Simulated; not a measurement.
The gradient vanishes at this geometry of LaH3 (point group D3h).

```xyz
4

La     0.0001     0.0000     0.0000
H      2.1358     0.0000     0.0000
H     -1.0679     1.8495     0.0000
H     -1.0679    -1.8495     0.0000
```
Charge 0, spin multiplicity 1.

### Question
A frequency calculation with PBE/def2-TZVP with def2 ECPs, restricted as run follows. What does it show?

### Answer
First-order saddle, 312i cm⁻¹. Vibrational wavenumbers (cm⁻¹): 312i, 597, 597, 1318, 1318, 1371. The lowest imaginary mode moves mainly H2, H3, H4. Stepping along it and relaxing lowers the energy by 2.85 kcal/mol: the bonds are kept, in a shape that is pyramidal, angles summing to 326° (that point against this one: sorted bond angles differing by up to 11°), and the point group is then C3v (minimum). Spin–orbit coupling is left out, which matters for heavy atoms.
